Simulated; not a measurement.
Lr I, configuration [Rn] 5f14 7s2 7p1 (the NIST ground configuration). Method: scalar-relativistic Kohn-Sham, PBE, spin-polarised, spherical densities, point nucleus; open shells are filled with parallel spins first (spin-orbit coupling, left out, can overturn this in heavy ions); hard spherical wall at 12 bohr; computed with a radial shooting solver on a logarithmic mesh with Libxc functionals.

Unscreened Slater integrals over Kohn-Sham orbitals (hartree). They are taken over the spin-up orbitals. Empty in this configuration: 6d.

\begin{tabular}{lr}
integral & value \\ \hline
F0(7p,7p) & 0.18173 \\
F2(7p,7p) & 0.099339 \\
F0(7p,7s) & 0.20961 \\
G1(7p,7s) & 0.10631 \\
F0(7p,5f) & 0.23537 \\
F2(7p,5f) & 0.027093 \\
G2(7p,5f) & 0.0064329 \\
G4(7p,5f) & 0.0056417 \\
F0(7p,6p) & 0.23070 \\
F2(7p,6p) & 0.043436 \\
G0(7p,6p) & 0.0069400 \\
G2(7p,6p) & 0.0093546 \\
F0(7p,6d) & 0.21410 \\
F2(7p,6d) & 0.084065 \\
G1(7p,6d) & 0.070744 \\
G3(7p,6d) & 0.047493 \\
F0(7s,7s) & 0.26859 \\
F0(7s,5f) & 0.34392 \\
G3(7s,5f) & 0.015517 \\
F0(7s,6p) & 0.33208 \\
G1(7s,6p) & 0.034395 \\
F0(7s,6d) & 0.28443 \\
G2(7s,6d) & 0.12161 \\
F0(5f,5f) & 0.92241 \\
F2(5f,5f) & 0.45596 \\
F4(5f,5f) & 0.29785 \\
F6(5f,5f) & 0.21888 \\
F0(5f,6p) & 0.69147 \\
F2(5f,6p) & 0.29061 \\
G2(5f,6p) & 0.17703 \\
G4(5f,6p) & 0.13186 \\
F0(5f,6d) & 0.41205 \\
F2(5f,6d) & 0.10411 \\
F4(5f,6d) & 0.050080 \\
G1(5f,6d) & 0.049361 \\
G3(5f,6d) & 0.037170 \\
G5(5f,6d) & 0.028011 \\
F0(6p,6p) & 0.59955 \\
F2(6p,6p) & 0.32673 \\
F0(6p,6d) & 0.39256 \\
F2(6p,6d) & 0.16176 \\
G1(6p,6d) & 0.16474 \\
G3(6p,6d) & 0.10152 \\
F0(6d,6d) & 0.31170 \\
F2(6d,6d) & 0.15350 \\
F4(6d,6d) & 0.098289 \\
\end{tabular}

Derived for the open shells (J is the average intra-shell exchange parameter used in DFT+U). 7p: J = F2/5 = 0.01987 hartree.

The calculation behind this took 0.53 s of wall time on one thread (processor not recorded).
